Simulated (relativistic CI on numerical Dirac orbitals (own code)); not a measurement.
Og XLVIII: sensitivity of the levels to the model

Base calculation: Dirac-Coulomb-Breit CI, orbitals from a KLI potential per configuration, model QED, unscaled Slater integrals.

CI space (outside the closed core [Kr] 4d10 4f14): 5s2 5p6 5d3, 5s2 5p6 5d2 5f, 5s2 5p5 5d4, 5s2 5p6 5d2 5g, 5s2 5p6 5d2 6s, 5s2 5p5 5d3 5f, 5s 5p6 5d4, 5s2 5p6 5d 5f 6s, 5s2 5p5 5d3 5g, 5s2 5p6 5d2 6p, 5s2 5p6 5d 5f 5g, 5s 5p6 5d3 5f, 5s2 5p6 5d2 6d, 5s 5p6 5d3 5g, 5s2 5p6 5d2 7s, 5s2 5p6 5d2 6g, 5s2 5p6 5d2 7d, 5s2 5p6 5d2 8s, 5s2 5p6 5d 5f2, 5s2 5p6 5f3, 5s2 5p6 5f2 5g, 5s2 5p6 5f2 6s, 5s2 5p5 5d 5f3, 5s2 5p6 5d 6s2, 5s2 5p6 5f 6s2, 5s2 5p6 5g 6s2, 5s2 5p5 5d 5f 6s2, 5s 5p6 5d2 6s2, 5s 5p6 5d 5f 6s2, 5s 5p6 5d 5g 6s2, 5s 5p5 5d2 5f 6s2. Double excitations out of closed p, d and f shells are left out; levels of such configurations are missing from the list, as are those of other unlisted configurations, and high levels can miss mixing partners. These lack a partner that the ground configuration has and come out too high: 5s2 5p5 5d3 5g, 5s2 5p6 5d2 6p, 5s 5p6 5d3 5f, 5s2 5p6 5d2 6d, 5s 5p6 5d3 5g.

Variants: (1) P86 correlation estimate; (2) QED terms removed; (3) configuration mixing switched off. Shifts of the energy above 5s2 5p6 5d3 2D_3/2, in cm⁻¹, for the lowest level and the first level of each name with at least 55 % of one term (blank where a level changes its place among those of its configuration and J or its character, or is not in the variant):

```json
{"Level": "5s2 5p6 5d3 2D_3/2", "Base": "0", "Δ(1)": "0", "Δ(2)": "0", "Δ(3)": "0"}
{"Level": "5s2 5p6 5d3 4F_5/2", "Base": "422542", "Δ(1)": "0", "Δ(2)": "-695", "Δ(3)": "-13"}
{"Level": "5s2 5p6 5d3 4P_1/2", "Base": "455091", "Δ(1)": "+2", "Δ(2)": "-690", "Δ(3)": "+1390"}
{"Level": "5s2 5p6 5d3 4F_7/2", "Base": "871872", "Δ(1)": "+1", "Δ(2)": "-1389", "Δ(3)": "+240"}
{"Level": "5s2 5p6 5d3 2P_1/2", "Base": "910070", "Δ(1)": "+4", "Δ(2)": "-1389", "Δ(3)": "+1009"}
{"Level": "5s2 5p6 5d3 2H_11/2", "Base": "916543", "Δ(1)": "+6", "Δ(2)": "-1386", "Δ(3)": "+2754"}
{"Level": "5s2 5p6 5d3 2F_7/2", "Base": "940812", "Δ(1)": "+6", "Δ(2)": "-1382", "Δ(3)": "+3028"}
{"Level": "5s2 5p6 5d2 5f 4I°_9/2", "Base": "2315444", "Δ(1)": "+1272", "Δ(2)": "+530", "Δ(3)": "-12484"}
{"Level": "5s2 5p5 5d4 2K°_15/2", "Base": "2425984", "Δ(1)": "+1127", "Δ(2)": "+4342", "Δ(3)": "-23156"}
```

At this charge energies of transitions that change n are usually good to better than 1 %, and those within a shell (Δn = 0) to a few per cent.

Ionisation energy from the two ground configurations alone: base 1930.3 eV; P86 correlation estimate 1932.27 eV.

LS names give the leading component of a level, which can be under half, so a name can repeat, a term be missing and a line seem to break the LS rules.

Timing: 4 timed runs behind this took 13 to 14 s of wall time each, on one thread of AMD EPYC 7R43 (Zen 3). The hosts were shared with other jobs, which can slow a run.
